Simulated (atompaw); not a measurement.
**What one change does to a pseudopotential (Ra (Z = 88), PAW (atompaw))**

- Element: radium
- Generator: atompaw 4.2.0.5
- Type: PAW
- Functional: PBE
- Relativity: scalar-relativistic
- Frozen core: [Xe] 4f14 5d10
- Valence charge: 10
- Reference configuration: 6s2 6p6 6d0 7s2 7p0
- Partial waves: 6s (bound): rc 2.85 bohr; 7s (bound): rc 2.35 bohr; 6p (bound): rc 3.00 bohr; 7p (bound, empty): rc 3.00 bohr; 6d (bound, empty): rc 3.00 bohr; 6d channel at 2.7 Ry: rc 3.00 bohr
- Local potential: bessel scheme, radius 2.85 bohr
- Core correction: smooth core density matched at 2.85 bohr
- Augmentation charge: sinc compensation charge, radius 2.40 bohr; PAW radius 3.00 bohr; waves and projectors: custom rrkj gramschmidtortho

All-electron outer shells of the reference configuration (PBE, scalar-relativistic, ld1.x):

```tsv
shell	level (eV)	outermost node (bohr)	outermost maximum (bohr)
5p	-159.62	0.43	0.77
5d	-69.20	0.46	0.88
6s	-34.97	0.86	1.53
6p	-16.58	0.98	1.84
7s	-3.28	2.00	4.10
6d	-1.31	1.22	3.03
7p	-1.01	2.56	5.74
```

Change: wave 6p (bound): rc 3.00 bohr becomes 6p (bound): rc 2.38 bohr.

Cutoffs: the cutoffs (Ry, on a coarse ladder) from which the occupation-weighted sum of valence levels, in a spherical-Bessel basis at the reference potential, stays within 10 and 1 mRy of its value at 400 Ry; they do not see the model core or the augmentation charge, which bear on the density cutoff.

Q: What does the change do?

A: The potential gets harder (8 Ry and 15 Ry → 12 Ry and 18 Ry); neither file shows a bound ghost.

| quantity | base | changed |
| --- | --- | --- |
| cutoff, loose | 8 Ry | 12 Ry |
| cutoff, tight | 15 Ry | 18 Ry |
| loose cutoff by channel (10 mRy a level) | s 6 Ry, p 6 Ry | s 6 Ry, p 10 Ry |
| bound ghosts | none | none |
| s: phases at 3.02 bohr within 0.05 rad from the reference energy up to (Ry; the scan ends near 5) | 4.8 | 4.8 |
| p: phases at 3.02 bohr within 0.05 rad from the reference energy up to (Ry; the scan ends near 5) | 1.4 | 1.9 |
| d: phases at 3.02 bohr within 0.05 rad from the reference energy up to (Ry; the scan ends near 5) | 3.8 | 3.8 |
| lowest overlap eigenvalue by channel | s 0.04, p 0.15, d 0.53 | s 0.04, p 0.12, d 0.53 |

 The cutoffs see the waves, projectors and local potential, not the compensation charge or the core.

Two timed runs behind this took 13 s of wall time each, on one thread (processor not recorded).
